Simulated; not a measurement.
Species: Cm. Configuration: [Rn] 5f6 6d2 7s2 (not the ground configuration). All-electron calculation, Dirac Kohn-Sham, PBE, spin-unpolarised, spherical densities, finite nucleus; open shells are shared between the two j in proportion to 2j + 1; Fermi nuclear charge, rms radius 5.8153 fm. Program: a radial shooting solver on a logarithmic mesh with Libxc functionals.

Normalised radial functions P(r) = r R(r) (large component), r in bohr:

```
   r/bohr * 6p3/2, o 6d3/2, + 6d5/2 (the largest magnitude, 0.85, reaches the edge; | marks zero, & curves that meet)
0.0008483                             &
 0.001168                             &
 0.001596                             &
 0.002198                             &
 0.003027                             &
 0.004168                             &*
  0.00574                             &*
 0.007842                             & *
   0.0108                             & *
  0.01487                             &   *
  0.02048                             |&   *
  0.02821                             |&   *
  0.03853                             | &  *
  0.05307                             | *+o
  0.07308                         *   |   &
   0.1006                      *      |   &
   0.1386                        *    o+
   0.1893                         o+  |   *
   0.2607                       &     |         *
   0.3591                           +o| *
   0.4945                *            |     +o
    0.681                 *           |        &
   0.9378                             |o+     *
    1.281                 o +         |                         *
    1.764         o +                 |                          *
     2.43         &                   |               *
    3.346             +o              |     *
    4.608                   +o        |*
    6.295                        +o   *
    8.669                           +o*
    11.94                             &
```

6p3/2: eigenvalue -25.409 eV, 4 radial nodes at r = 0.0591, 0.165, 0.376, 0.842 bohr, <r> = 1.72 bohr, 90 % of the charge inside 2.49 bohr. 6d3/2: eigenvalue -3.341 eV, 3 radial nodes at r = 0.143, 0.379, 0.954 bohr, <r> = 2.77 bohr, 90 % of the charge inside 4.37 bohr. 6d5/2: eigenvalue -2.619 eV, 3 radial nodes at r = 0.149, 0.392, 0.988 bohr, <r> = 2.99 bohr, 90 % of the charge inside 4.76 bohr.

Timing: the calculation behind this took 0.28 s on one thread (processor not recorded).
